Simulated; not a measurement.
AlMe2(PH2) (C2H8AlP), relaxed as a singlet with RKS r2SCAN-D4/def2-SVP, starting from the GFN2-xTB geometry. Force threshold 0.02 eV/Å.

Start:

Cartesian coordinates in Å:
```
Al 0.018 -0.211 0.076
C -0.492 1.713 -0.101
H -1.577 1.848 -0.190
H -0.054 2.158 -1.000
H -0.177 2.332 0.748
C 0.471 -1.349 -1.493
H 1.377 -1.014 -2.008
H -0.322 -1.351 -2.248
H 0.640 -2.395 -1.207
P 0.099 -1.170 2.210
H 1.001 -0.183 2.614
H -0.984 -0.378 2.600
```

Q: Estimate the energy that the relaxation releases and the steps that it takes.

A: 4.2 kcal/mol, in 17 steps; 38 s on 4 threads of Arm Neoverse V1 on a shared host. No frequencies were taken in this run, so the end may be a saddle point.

Q: Does the start keep its bonding?

A: By distances, no bond broke or formed. The bond that changes most is Al1–C2, from 2.00 to 1.96 Å (atoms count from 1).

Q: Predict the relaxed structure.

A: 
Cartesian coordinates in Å:
```
Al -0.0885 -0.0884 0.0863
C -0.6769 1.7460 -0.2678
H -1.7724 1.8322 -0.1475
H -0.4337 2.0905 -1.2867
H -0.2390 2.4682 0.4430
C 0.6282 -1.2341 -1.3300
H 1.5248 -0.7818 -1.7912
H -0.1097 -1.3372 -2.1469
H 0.9007 -2.2496 -1.0009
P -0.4724 -0.9858 2.2146
H 0.7948 -1.6413 2.3007
H -0.0559 0.1813 2.9263
```
Bond lengths: 2 × Al–C 1.96 Å; 1 × Al–P 2.34 Å; 6 × C–H 1.10 to 1.11 Å; 2 × H–P 1.43 Å.
